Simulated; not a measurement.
Geometry (Å), basis def2-TZVPD:
```xyz
4

Au     0.03646    -0.03591     0.02556
Cl    -0.32712     1.73880    -1.54756
O     -0.06694    -2.19973     2.06138
C      0.53599    -1.52087     1.29976
```

Output of a run of the program:

```
WARN dft: RAYON_NUM_THREADS=1 ignored (pool sized by the plan → 1); use --threads N
Functional definition: SVWN5
integrals: 0.08 GiB planned
1006 factors; their error is unknown
mean field: 0.69 GiB planned
mean field evaluation 1: about -19224.1595 eV, gradient 5.6e1 eV
mean field evaluation 2: about -19104.0064 eV, gradient 1.7e2 eV
mean field evaluation 4: about -19230.6916 eV, gradient 3.8e1 eV
mean field evaluation 8: about -19235.9346 eV, gradient 2.8e-1 eV
mean field evaluation 16: about -19235.9256 eV, gradient 2.3e-4 eV
mean field evaluation 32: about -19235.3597 eV, gradient 1.6e0 eV
mean field -19235.92564532 eV, -706.9072288867 hartree, gradient 2.6e-5 eV, S^2 0.751545; 3 other end points of the search recorded, 0 dependent functions left out
the calculation of the forces begins
reference -19235.92569083 eV, -706.9072305592 hartree; 26, 25 occupied and 140, 141 virtual orbitals, 1006 factors
Total energy: -19235.92569083 eV, -706.9072305592 hartree
Atom 0 at     0.036464    -0.035906     0.025556 Å, force     0.148005    -0.254737     0.205157 eV/Å
Atom 1 at    -0.327122     1.738798    -1.547561 Å, force     0.103171    -0.475879     0.420601 eV/Å
Atom 2 at    -0.066943    -2.199725     2.061383 Å, force     0.107300     0.090792    -0.107605 eV/Å
Atom 3 at     0.535990    -1.520867     1.299763 Å, force    -0.358476     0.639824    -0.518153 eV/Å
Dipole moment:     0.081665    -0.190440     0.159619 e Å
```

Problem. Write an input that produces this run.

Solution. One answer among several that fit: 
Input:
```yaml
crystal:
  periodic: [false, false, false]
  atoms:
    - {symbol: Au, position_ang: [0.03646428, -0.03590575, 0.02555565]}
    - {symbol: Cl, position_ang: [-0.32712188, 1.73879753, -1.54756107]}
    - {symbol: O, position_ang: [-0.06694322, -2.19972517, 2.06138289]}
    - {symbol: C, position_ang: [0.53598991, -1.52086713, 1.29976310]}
basis:
  gaussian:
    orbitals: def2-TZVPD
hamiltonian:
  xc: {name: SVWN5}
total_charge: -1
magnetization: {spin_polarized: true, initial_magnetization: 1}
output: {forces: true}
```
